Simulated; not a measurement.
`C[CH2][AlH][TeH]` + `C=C[Si](N)(O)Cl` → `C=C[Si](N)(Cl)OC` + `[CH3][AlH][TeH]`  (substitution at a C–C bond)

Gas-phase electronic energies from the program, PBE0-D4/def2-TZVP geometries. CBS: MP2 limit from def2 TZ/QZ plus the TZ coupled-cluster correction, frozen cores. DFT in def2-TZVPP. Elements past krypton have def2 core potentials. For Te outer-core shells are correlated without core-valence functions, which leaves a few kJ/mol of doubt a bond. One conformer a species, not always the lowest.

```tsv
level	ΔE (kcal/mol)
PBE-D4	8.8
PBE	8.8
r2SCAN	8.4
SCS-MP2/def2-QZVPP	9.1
```

What does CCSD(T)/CBS give? (An estimate is asked.)

Computed: +9.4 kcal/mol. The listed levels differ from it by -0.6, -0.6, -1.0, -0.3 kcal/mol.

Largest T1 diagnostic among the species: 0.011.

In def2-TZVPP, CCSD(T) changes the Hartree–Fock value by +2.5 kcal/mol (the triples alone add +0.2 kcal/mol) and MP2 changes it by +3.6 kcal/mol.

CCSD(T)/CBS has its own doubt, a few kJ/mol and more with outer-core shells, so smaller differences from it don't rank the levels.

Wall-clock time of a run on species here: PBE0-D4/def2-TZVP vibrational analysis, 1.9 min. It ran on 2 threads of Arm Neoverse V2. Shared host; development build.
